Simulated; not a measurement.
Isoelectronic series with 84 electrons, all held in the configuration [Hg] 6p4, which need not be the ground one along the series. All-electron calculation, Dirac Kohn-Sham, PBE, spin-unpolarised, spherical densities, finite nucleus; open shells fill j = l - 1/2 first; Fermi nuclear charge, rms radius of each element as measured or else 0.836 A^(1/3) + 0.57 fm. Program: a radial shooting solver on a logarithmic mesh with Libxc functionals. Total energies (hartree) and mean radii <r> (bohr):

| ion | E (hartree) | 6p3/2 | 6p1/2 | 6s1/2 | 5d5/2 |
|---|---|---|---|---|---|
| Po | -22240.4321 | 2.984 | 2.561 | 2.067 | 1.194 |
| Ac5+ | -25768.4929 | 1.878 | 1.705 | 1.551 | 0.9685 |
| Pu10+ | -29645.9535 | 1.485 | 1.353 | 1.270 | 0.8260 |
| Es15+ | -33902.6598 | 1.251 | 1.136 | 1.083 | 0.7248 |
| Rf20+ | -38572.2217 | 1.090 | 0.9822 | 0.9460 | 0.6479 |
| Mt25+ | -43702.8788 | 0.9688 | 0.8646 | 0.8389 | 0.5870 |
| Fl30+ | -49355.4273 | 0.8739 | 0.7701 | 0.7519 | 0.5372 |

Run times: 7 timed runs behind this took 0.23 to 0.25 s of wall time each (median 0.25 s), on one thread (processor not recorded).
